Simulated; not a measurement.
All-electron atom: Rf IV in [Rn] 5f14 7s1. Method: Dirac Kohn-Sham, BLYP, spin-unpolarised, spherical densities, finite nucleus; Fermi nuclear charge, rms radius 5.95 fm (estimated from 0.836 A^(1/3) + 0.57 fm); computed with a radial shooting solver on a logarithmic mesh with Libxc functionals.

Unscreened Slater integrals over Kohn-Sham orbitals (cm^-1). Large and small components are both included.

\begin{tabular}{lr}
integral & value \\ \hline
F0(7s1/2,7s1/2) & 72763 \\
F0(7s1/2,5f7/2) & 91594 \\
G3(7s1/2,5f7/2) & 5295.9 \\
F0(7s1/2,5f5/2) & 91843 \\
G3(7s1/2,5f5/2) & 5039.6 \\
F0(7s1/2,6p3/2) & 86613 \\
G1(7s1/2,6p3/2) & 13216 \\
F0(5f7/2,5f7/2) & 209840 \\
F2(5f7/2,5f7/2) & 104500 \\
F4(5f7/2,5f7/2) & 68517 \\
F6(5f7/2,5f7/2) & 50441 \\
F0(5f7/2,5f5/2) & 212870 \\
F2(5f7/2,5f5/2) & 106050 \\
F4(5f7/2,5f5/2) & 69577 \\
G2(5f7/2,5f5/2) & 105830 \\
G4(5f7/2,5f5/2) & 69457 \\
G6(5f7/2,5f5/2) & 51158 \\
F0(5f7/2,6p3/2) & 152540 \\
F2(5f7/2,6p3/2) & 62480 \\
G2(5f7/2,6p3/2) & 35333 \\
G4(5f7/2,6p3/2) & 26839 \\
F0(5f5/2,5f5/2) & 216030 \\
F2(5f5/2,5f5/2) & 107780 \\
F4(5f5/2,5f5/2) & 70781 \\
F0(5f5/2,6p3/2) & 153550 \\
F2(5f5/2,6p3/2) & 61552 \\
G2(5f5/2,6p3/2) & 33270 \\
G4(5f5/2,6p3/2) & 25513 \\
F0(6p3/2,6p3/2) & 131090 \\
F2(6p3/2,6p3/2) & 71859 \\
\end{tabular}

Cost: the calculation behind this needed 0.26 s of wall time on one thread (processor not recorded).
